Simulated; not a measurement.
Two structures, one formula

The two ends of one reaction step of C₂H₈AlNO, closed shell (PBE0-D4/def2-TZVP).

A:

Al1  (0.792, 0.384, 1.408)
N2  (-0.001, 0.132, -0.157)
C3  (-0.743, -1.042, -0.538)
C4  (0.037, 1.122, -1.206)
O5  (0.745, -0.777, 2.642)
H6  (0.307, -1.624, 2.606)
H7  (1.569, 1.726, 1.673)
H8  (-0.756, -1.777, 0.270)
H9  (-0.307, -1.531, -1.422)
H10  (-1.788, -0.803, -0.785)
H11  (0.606, 2.000, -0.889)
H12  (0.510, 0.730, -2.118)
H13  (-0.972, 1.461, -1.483)
(Å)

B:

Al1  (1.306, 0.041, 1.477)
N2  (-0.259, 0.005, 0.193)
C3  (-0.386, -1.235, -0.579)
C4  (-0.400, 1.203, -0.639)
O5  (0.619, 0.060, 2.936)
H6  (-0.957, 0.018, 0.938)
H7  (2.592, 0.036, 0.546)
H8  (-0.361, -2.089, 0.099)
H9  (0.451, -1.313, -1.275)
H10  (-1.321, -1.257, -1.146)
H11  (-0.386, 2.090, -0.004)
H12  (0.436, 1.256, -1.339)
H13  (-1.335, 1.186, -1.207)
(Å)

Computed with an electronic-structure code (basis: def2-TZVPP); correlated methods freeze the cores. B3LYP uses VWN-RPA correlation.

(1) Which structure is lower at CCSD(T), and by how much? (An estimate is asked for; the value comes from the calculation.)

No T1 diagnostic of these runs exceeds 0.018.

Answers

(1) Computed: A, by 1.798 eV (electronic energy, against the other). By their contacts, A is C₂H₈AlNO ([CH3][N]([CH3])[AlH][OH]) and B is C₂H₈AlNO ([CH3][NH]([CH3])[AlH][O]).

All methods give the same order:

| method | E(B) − E(A) (eV) |
| --- | --- |
| SPW92 | 1.709 |
| PBE-D4 | 1.633 |
| BLYP-D4 | 1.607 |
| r2SCAN-D4 | 1.774 |
| B97M-V | 1.840 |
| PBE0-D4 | 1.839 |
| B3LYP-D4 | 1.785 |
| r2SCAN0-D4 | 1.921 |
| BHLYP-D4 | 1.993 |
| CAM-B3LYP-D4 | 1.864 |
| wB97X-V | 1.860 |
| wB97M-V | 1.841 |
| B2PLYP | 1.754 |
| PBE-QIDH | 1.879 |
| RPA on PBE | 1.697 |
| HF | 2.206 |
| MP2 | 1.752 |
| CCSD | 1.894 |
| CCSD(T) | 1.798 |

Labels in which every atom is bracketed show which atoms are joined, not bond orders.

For scale, one of the runs: CCSD(T)/def2-TZVPP, 278 basis functions, launched by `dft run in.yaml --threads 8 --pin off --events-out ev --progress --plain --max-ram 19148MiB`. Time: 76 s of wall clock on 8 CPU threads of a Oxide Virtual Turin-like; the host was shared. Peak host memory: 7.9 GiB.
